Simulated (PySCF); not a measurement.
Species: trimethoxymethane, C4H10O3.
SMILES with atom numbers: `[CH3:1][O:2][CH:3]([O:4][CH3:5])[O:6][CH3:7]` (hydrogens: H8, H9, H10 on C1; H11 on C3; H12, H13, H14 on C5; H15, H16, H17 on C7)

The same species was optimised twice, with GFN2-xTB and with PBE0-D3(BJ)/def2-SVP (PySCF), and the same property calculations (PySCF, gas phase) were run on both structures.

```csv
coordinate,GFN2-xTB,PBE0-D3(BJ)/def2-SVP,change
O4–C5 (Å),1.424,1.411,-0.013
O6–C7 (Å),1.412,1.401,-0.011
C1–O2 (Å),1.410,1.400,-0.010
C3–O6 (Å),1.382,1.373,-0.009
O2–C3 (Å),1.402,1.394,-0.008
C3–O4 (Å),1.377,1.371,-0.006
C3–O4–C5 (°),114.4,115.2,+0.8
C3–O6–C7 (°),114.3,115.1,+0.8
O2–C3–O6 (°),108.6,107.9,-0.7
C1–O2–C3 (°),113.7,114.2,+0.5
O4–C3–O6 (°),110.1,109.6,-0.5
O2–C3–O4 (°),113.0,112.7,-0.3
C1–O2–C3–O4 (°),-67,-69,-2
O2–C3–O4–C5 (°),-65,-64,+1
O2–C3–O6–C7 (°),-65,-62,+3
```

Rotational constants: A = 3087, B = 2466, C = 1569 MHz (GFN2-xTB) against A = 3089, B = 2508, C = 1588 MHz (PBE0-D3(BJ)/def2-SVP). Point groups within 0.08 Å: C1 and C1.

On the GFN2-xTB structure: HOMO (eV) -7.75 [PBE0/pcSseg-1]; LUMO (eV) 1.63 [PBE0/pcSseg-1]; dipole (D) 1.31 [PBE0/pcSseg-1]; GIAO shielding of C1/C5/C7 (mean) (ppm) 133.7 [PBE0/pcSseg-1]; GIAO shielding of O2/O4/O6 (mean) (ppm) 268.2 [PBE0/pcSseg-1]; GIAO shielding of C3 (ppm) 66.6 [PBE0/pcSseg-1].

Task: What do these properties become on the PBE0-D3(BJ)/def2-SVP structure?

Result: 
```
                                    property          level  on GFN2-xTB  on PBE0-D3(BJ)/def2-SVP  change
                                   HOMO (eV)  PBE0/pcSseg-1        -7.75                    -7.79   -0.04
                                   LUMO (eV)  PBE0/pcSseg-1         1.63                     1.61   -0.02
                                  dipole (D)  PBE0/pcSseg-1         1.31                     1.35   +0.04
energy, GFN2-xTB geometry as zero (kcal/mol)  PBE0/pcSseg-1          0.0                     -0.1    -0.1
     GIAO shielding of C1/C5/C7 (mean) (ppm)  PBE0/pcSseg-1        133.7                    133.7     0.0
     GIAO shielding of O2/O4/O6 (mean) (ppm)  PBE0/pcSseg-1        268.2                    271.4    +3.2
                  GIAO shielding of C3 (ppm)  PBE0/pcSseg-1         66.6                     68.5    +1.9
```

The heavy atoms differ by 0.029 Å rms after alignment. Among bonds between heavy atoms O4–C5 changes most (-0.013 Å). Changes are differences of the printed values. Neither structure is proved a minimum here.

Conformer computed: `[CH3:1][O:2][CH:3]([O:4][CH3:5])[O:6][CH3:7]`: C1–O2–C3–O4 -69°, O2–C3–O4–C5 -64°, O2–C3–O6–C7 -62°.

Wall-clock times with 17 atoms in the input: PBE0/pcSseg-1 NMR shielding (2 runs), 17 to 21 s each; PBE0-D3(BJ)/def2-SVP geometry optimisation, 73 s. They ran on one thread (processor not recorded). Each time covers all that its run computed.
